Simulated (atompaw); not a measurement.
**Building the PAW (atompaw) potential for Ho (LDA (PW92), scalar-relativistic).**

atompaw 4.2.0.5 input, output lines left out:

```
Ho 67
LDA-PW scalarrelativistic loggrid 2001 logderivrange -4 5 226
6 6 5 4 0 0
6 1 0
5 2 0.5
4 3 10.5
0 0 0
c
c
c
c
c
v
c
c
c
v
v
c
c
v
v
3
2.85 2.40 2.40 2.45
y
0.15
n
n
y
3.9
n
y
-0.15
n
custom rrkj gramschmidtortho besselshape
bessel
2.85
2.85
2.65
2.85
2.85
2.85
1.05
1.05
```

All-electron outer shells of the reference configuration (LDA (PW92), scalar-relativistic, ld1.x):

```csv
shell,level (eV),outermost node (bohr),outermost maximum (bohr)
4d,-162.48,0.25,0.52
5s,-52.57,0.61,1.13
5p,-27.68,0.66,1.29
4f,-6.37,–,0.52
6s,-4.25,1.53,3.26
5d,-1.81,0.74,2.00
6p,-1.32,1.86,4.57
```

Results:

```
Cutoffs needed                                           : 180 Ry and 300 Ry (the cutoffs (Ry, on a coarse ladder) from which the occupation-weighted sum of valence levels, in a spherical-Bessel basis at the reference potential, stays within 10 and 1 mRy of its value at 400 Ry)
Ghost test                                               : ghost state, extra bound levels that the all-electron valence spectrum of the same l lacks: s at -3.8 eV; a true bound ghost makes a file unfit for plane-wave use (spherical-Bessel basis up to 400 Ry, 20 bohr box)
Lowest eigenvalue of the overlap operator                : 0.09 (p channel)
Overlap eigenvalues printed by atompaw (projector basis) : 0.251, 0.352, 0.959, 1.39, 6.6, 8.13, 10.8, 17.3
Share of each valence orbital outside the PAW sphere     : 6s 77 %, 5p 2 %, 6p 94 %, 5d 46 %, 4f 1 %
```

Generation and tests took about 48 s on one core of a shared server CPU.
